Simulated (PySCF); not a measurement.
ClMg, charge +1, singlet, at a GFN2-xTB geometry (such geometries of metal compounds can be far from the true shape). Base run: R2SCAN/pcseg-1 run with PySCF.

PySCF was given this input:
```python
from pyscf import gto, scf, dft

mol = gto.M(
    atom='''
Mg   -0.000000   -0.000000   -1.210803
Cl    0.000000    0.000000    0.854684
''',
    basis='pcseg-1',
    charge=1,
    spin=0,
    verbose=4,
)

mf = dft.RKS(mol)
mf.xc = 'r2scan'
mf.kernel()
mf.analyze()
```

Variants of this job, named by their change:

| change | ΔE vs base (eV) | <S^2> | SCF cycles | outcome |
|---|---|---|---|---|
| base | 0.00 | 0.000 | 8 | converged |
| charge = 1; multiplicity = 5 | 14.69 | 6.004 | 17 | converged |
| charge = 0; multiplicity = 2; reference = restricted open-shell | -7.79 | 0.750 | 8 | converged |
| charge = 2; multiplicity = 4 | 24.21 | 3.754 | 8 | converged |
| charge = 3; multiplicity = 1 | - | - | 50 | not converged |
| charge = 2; multiplicity = 4; reference = restricted open-shell | 24.29 | 3.750 | 7 | converged |
| charge = 1; multiplicity = 3 | 3.69 | 2.004 | 23 | converged |
| charge = 0; multiplicity = 2 | -7.79 | 0.751 | 8 | converged |
| reference = unrestricted | 0.00 | 0.000 | 8 | converged |
| charge = 2; multiplicity = 2; reference = restricted open-shell | - | - | 50 | not converged |
| charge = 2; multiplicity = 2 | 16.94 | 0.754 | 23 | converged |

Open shells are given as the SCF converged; they aren't shown to be the lowest states, and a large step between rows can be another state.

All states are at the same geometry, so the differences are vertical. Another spin state of an ion may lie lower. Anions depend strongly on diffuse functions, and one that lies above the neutral species isn't bound at this level. A row whose <S^2> is well above S(S+1) is a mixture of spin states.
